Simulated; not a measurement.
# Which method gave which barrier?

Saddle point of C2H4BrCl, closed shell (C₂H₄BrCl (CC(Cl)Br) → C₂H₃Cl (C=CCl) + HBr; bonds formed: Br1–H8; bonds broken: Br1–C2, C5–H8), PBE0-D4/def2-TZVP structure:

```xyz
8
angstrom
Br -1.1239 -1.6925 1.4273
C 0.0262 -0.2031 -0.7792
Cl 1.2670 -1.1229 -1.3935
H -0.9501 -0.4178 -1.1955
C 0.2241 0.7694 0.2145
H -0.5141 1.5695 0.2159
H 1.2486 1.0600 0.4219
H -0.1779 0.0373 1.0885
```

Basis: def2-TZVPP, with def2-QZVPP for the basis limit; cores frozen in the correlated methods. Filled d shells of the heavier atoms are correlated. The def2 sets are not built for correlating such inner shells, so the correlated values are less sure here. B3LYP uses VWN-RPA correlation. Extrapolation: Hartree–Fock as exp(−7.88 √X), correlation as X^−2.97. Four methods, as single points on the PBE0-D4 structures, gave these electronic barriers from the start structure: 1.939, 2.090, 2.568, 2.667 eV.

(1) The methods were, in alphabetical order, B3LYP-D4, HF, MP2, SPW92. Which gave which? (Judge from chemistry; the calculation decides.)

The T1 diagnostic stays at or below 0.028. The T1 diagnostic is large here, which may signal multireference character or strong orbital relaxation, so CCSD(T) is less sure.

## Answers

(1) Computed: SPW92 1.939; B3LYP-D4 2.090; HF 2.568; MP2 2.667 eV. For comparison, CCSD(T) at an estimated basis limit (MP2 extrapolated from triple and quadruple zeta, plus CCSD(T) − MP2 in triple zeta) gives 2.486 eV.

For scale, one of the runs: CCSD(T)/def2-TZVPP, 208 basis functions, launched by `dft run in.yaml --threads 4 --pin off --events-out ev --progress --plain --max-ram 9574MiB`. Time: 100 s of wall clock on 4 CPU threads of an Arm Neoverse V1; the host was shared. Peak host memory: 2.8 GiB.
